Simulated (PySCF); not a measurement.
**Broadened absorption spectrum of C5H10GeO**

C5H10GeO.
SMILES: `C=CC/C=C/[O][GeH3]`

Computed with TDDFT CAM-B3LYP/def2-SVPD, vertical, gas phase, core orbitals frozen in the response in PySCF. The structure is a single PBE0-D3(BJ)/def2-SVP conformer in the gas phase; no vibrational or solvent corrections. Relativistic effects, spin–orbit coupling among them, are left out although an element past zinc is present. Torsions of this conformer, `[CH2:1]=[CH:2][CH2:3]/[CH:4]=[CH:5]/[O:6][GeH3:7]`: C1–C2–C3–C4 120°, C2–C3–C4–C5 -21°, C4–C5–O6–Ge7 0°.

Each state is given a Gaussian of 0.25 eV full width at half maximum, with ε(max) = 2.175×10⁸ f / Δν̃ (Δν̃ the width in cm⁻¹). The cross-section is σ = 3.8235×10⁻²¹ ε cm², given in Mb (10⁻¹⁸ cm²). The width is an assumption, not a result. The curve ends short of the highest state used, and states not computed would add to its high-energy end.

(λ (nm), σ (Mb)): (180.5, 15.08), (181.5, 24.45), (182.4, 37.04), (183.4, 55.36), (184.4, 76.49), (185.4, 96.85), (186.4, 111.82), (187.3, 117.31), (188.3, 112.95), (189.3, 99.01), (190.3, 79.55), (191.3, 59.46), (192.3, 42.54), (193.2, 31.48), (194.2, 23.63), (195.2, 19.13), (196.2, 16.36), (197.2, 14.12), (198.2, 11.88), (199.1, 9.85), (200.1, 7.84), (201.1, 6.40), (202.1, 5.67), (203.1, 5.62), (204.1, 6.01), (205.0, 6.51), (206.0, 6.93), (207.0, 7.00), (208.0, 6.65), (209.0, 5.90), (209.9, 5.00), (210.9, 3.90), (211.9, 2.86), (212.9, 1.97), (213.9, 1.29), (214.9, 0.81), (215.8, 0.52), (216.8, 0.32), (217.8, 0.21), (218.8, 0.15), (219.8, 0.11), (220.8, 0.09), (221.7, 0.08), (222.7, 0.06), (223.7, 0.05), (224.7, 0.03), (225.7, 0.02), (226.7, 0.02), (227.6, 0.01), (228.6, 0.01), (229.6, 0.00), (230.6, 0.00), (231.6, 0.00), (232.5, 0.00), (233.5, 0.00), (234.5, 0.00)

Q: Locate the maxima and give the states behind the curve.

A: 207 nm (6.00 eV), ε about 1800, made up of S2 (98%); 187 nm (6.62 eV), ε about 31000, made up of S4 (92%) (ε in L mol⁻¹ cm⁻¹; maxima over ε = 5, shares over 10%). The states used: S1 5.66 eV (f 0.0002); S2 5.99 eV (f 0.017); S3 6.32 eV (f 0.033); S4 6.61 eV (f 0.262); S5 6.74 eV (f 0.044); S6 7.05 eV (f 0.017); S7 7.24 eV (f 0.0014); S8 7.35 eV (f 0.019); S9 7.38 eV (f 0.028); S10 7.47 eV (f 0.376).

Q: What would ε be at 6.62 eV, the highest of these maxima, with half the width (0.125 eV)?

A: About 55500 L mol⁻¹ cm⁻¹ against 30700, a factor of about 1.8; a lone state at its own centre would give exactly 2.

Q: Coming from long wavelengths, where does ε first pass 100 L mol⁻¹ cm⁻¹?

A: At about 216 nm (5.73 eV), 0.07 eV above S1.

Q: On this curve, what absorbance would a 10⁻³ mol/L sample give at 193 nm over a 1 cm path?

A: 193 nm is 6.424 eV, where ε is about 8800 L mol⁻¹ cm⁻¹, so A = ε c l ≈ 8.8 (Beer–Lambert, with the gas-phase spectrum and the assumed width).

All these states lie below the vertical ionisation energy of 8.36 eV (ΔSCF).

Run time: the TDDFT CAM-B3LYP/def2-SVPD run behind this (17 atoms in its input) took 4.2 min of wall time on one thread of Arm Neoverse V1, with a peak memory of 1.4 GiB. The host was shared with other jobs, which can slow a run.
